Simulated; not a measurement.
Yb2+, 68 electrons, occupied as [Kr] 4d10 4f14 5s2 5p5.5 6s0.5 (fractional occupations, a model configuration).

Calculated with a radial shooting solver on a logarithmic mesh with Libxc functionals: scalar-relativistic Kohn-Sham, exchange-only r2SCAN, spin-polarised, spherical densities, finite nucleus; open shells are filled with parallel spins first (spin-orbit coupling, left out, can overturn this in heavy ions); meta-GGA in the generalised Kohn-Sham scheme; Fermi nuclear charge, rms radius 5.3108 fm.

Energy parts (hartree):
| part | energy |
|---|---|
| total | -14054.2698 |
| kinetic | 15317.0906 |
| electron-nucleus | -34559.7248 |
| Hartree | 5476.9891 |
| exchange | -288.6247 |

Orbitals (lengths in bohr, moments of r in powers of bohr):
1s up: occ. 1; eigenvalue (hartree) -2253.869; <1/r> 80.62
1s down: occ. 1; eigenvalue (hartree) -2253.867; <1/r> 80.62
2s up: occ. 1; eigenvalue (hartree) -383.2772; <1/r> 18.82
2s down: occ. 1; eigenvalue (hartree) -383.2767; <1/r> 18.82
2p up: occ. 3; eigenvalue (hartree) -337.7626; <1/r> 17.26
2p down: occ. 3; eigenvalue (hartree) -337.7612; <1/r> 17.26
3s up: occ. 1; eigenvalue (hartree) -87.19213; <1/r> 6.963
3s down: occ. 1; eigenvalue (hartree) -87.19236; <1/r> 6.963
3p up: occ. 3; eigenvalue (hartree) -73.39789; <1/r> 6.475
3p down: occ. 3; eigenvalue (hartree) -73.39776; <1/r> 6.475
3d up: occ. 5; eigenvalue (hartree) -56.58209; <1/r> 6.122
3d down: occ. 5; eigenvalue (hartree) -56.58155; <1/r> 6.122
4s up: occ. 1; eigenvalue (hartree) -17.83846; <1/r> 2.928
4s down: occ. 1; eigenvalue (hartree) -17.83740; <1/r> 2.927
4p up: occ. 3; eigenvalue (hartree) -13.28706; <1/r> 2.674
4p down: occ. 3; eigenvalue (hartree) -13.28596; <1/r> 2.674
4d up: occ. 5; eigenvalue (hartree) -7.26252; <1/r> 2.362
4d down: occ. 5; eigenvalue (hartree) -7.26046; <1/r> 2.363
4f up: occ. 7; eigenvalue (hartree) -0.69841; <1/r> 1.738
4f down: occ. 7; eigenvalue (hartree) -0.69022; <1/r> 1.747
5s up: occ. 1; eigenvalue (hartree) -2.69082; <1/r> 1.094
5s down: occ. 1; eigenvalue (hartree) -2.66167; <1/r> 1.095
5p up: occ. 3; eigenvalue (hartree) -1.64701; <1/r> 0.9115
5p down: occ. 2.5; eigenvalue (hartree) -1.61705; <1/r> 0.9128
6s up: occ. 0.5; eigenvalue (hartree) -0.57862; <1/r> 0.3802
6s down: occ. 0; eigenvalue (hartree) -0.51603; <1/r> 0.3852

The highest occupied level is 6s up at -15.745 eV. Summed over all electrons, <r^2> = 40.25 bohr^2, which gives a Langevin (diamagnetic) susceptibility term of -31.9 x 10^-6 cm^3/mol. Spin moment in Bohr magnetons: 1.

Run time: the calculation behind this needed 0.29 s (wall time) on one thread (processor not recorded).
